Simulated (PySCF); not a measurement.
Lowest triplet excitation (TDA) (eV) of eight silicon and germanium compounds: TDDFT-PBE beside TDDFT-B3LYP, computed with PySCF for isolated molecules in the bases named; differences from unrounded values. The eight are the first of their class met in an unordered collection, after screening for sound electronic states; none was chosen by its value. Each molecule has one DFT geometry for both levels.

```json
[
 {"molecule": "dihydroxy(methoxymethyl)silane (C2H8O3Si), SMILES COC[SiH](O)O", "basis": "def2-SVPD", "TDDFT-B3LYP": "6.49", "TDDFT-PBE": "5.69", "difference": "-0.80"},
 {"molecule": "C4H7ClSi, SMILES C(#C)[Si](C)(C)Cl", "basis": "def2-SVPD", "TDDFT-B3LYP": "4.89", "TDDFT-PBE": "4.86", "difference": "-0.03"},
 {"molecule": "C2H6GeN2, SMILES [NH2][Ge@H]1[CH]=N[CH2]1", "basis": "def2-SVPD", "TDDFT-B3LYP": "3.42", "TDDFT-PBE": "3.25", "difference": "-0.17"},
 {"molecule": "Ge(Cl)(SH)3 (ClGeH3S3), SMILES [SH][Ge]([SH])([SH])[Cl]", "basis": "def2-SVPD", "TDDFT-B3LYP": "4.27", "TDDFT-PBE": "3.87", "difference": "-0.40"},
 {"molecule": "C2H6N2OSi, SMILES C1[Si@@H](N)N=CO1", "basis": "def2-SVPD", "TDDFT-B3LYP": "4.94", "TDDFT-PBE": "4.67", "difference": "-0.28"},
 {"molecule": "C2H7NOSi2, SMILES [SiH3]C1=NC[SiH2]O1", "basis": "def2-SVPD", "TDDFT-B3LYP": "4.53", "TDDFT-PBE": "4.39", "difference": "-0.14"},
 {"molecule": "C3H5FOSi, SMILES C1CO[Si@@H](F)C=1", "basis": "def2-SVPD", "TDDFT-B3LYP": "4.34", "TDDFT-PBE": "4.39", "difference": "0.05"},
 {"molecule": "C2H8FNSi, SMILES C[C@@H](N)[SiH2]F", "basis": "def2-SVPD", "TDDFT-B3LYP": "5.73", "TDDFT-PBE": "4.93", "difference": "-0.80"}
]
```

TDDFT-PBE lies below TDDFT-B3LYP in 7 and above it in 1 of the eight; the mean signed difference is -0.32 and the largest -0.80 eV.
